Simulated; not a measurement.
Name a neutral molecule of C, F, N, Si and H with LUMO energy (ωB97M-V/def2-TZVPP) between 1.60 and 1.90 eV and LUMO energy (B3LYP/def2-TZVPP) between 0.00 and 0.30 eV (PBE0-D4/def2-TZVP geometry).

`C[SiH2]N[SiH2]F` (1.89 eV, 0.10 eV); `CN([SiH3])[SiH2]F` (1.87 eV, 0.01 eV); `N[SiH2]C[SiH](N)F` (1.85 eV, 0.10 eV); `N[SiH2]C[Si](N)(F)F` (1.86 eV, 0.10 eV). Other molecules can fit too; these were computed, each in one conformer that needn't be the lowest.

B3LYP here is the variant with VWN-RPA as its local correlation; programs differ in this.

Wall time of a run on species here: PBE0-D4/def2-TZVP vibrational analysis, 1.8 min. It ran on 4 threads of Intel Xeon Platinum 8581C. Shared host; development build.
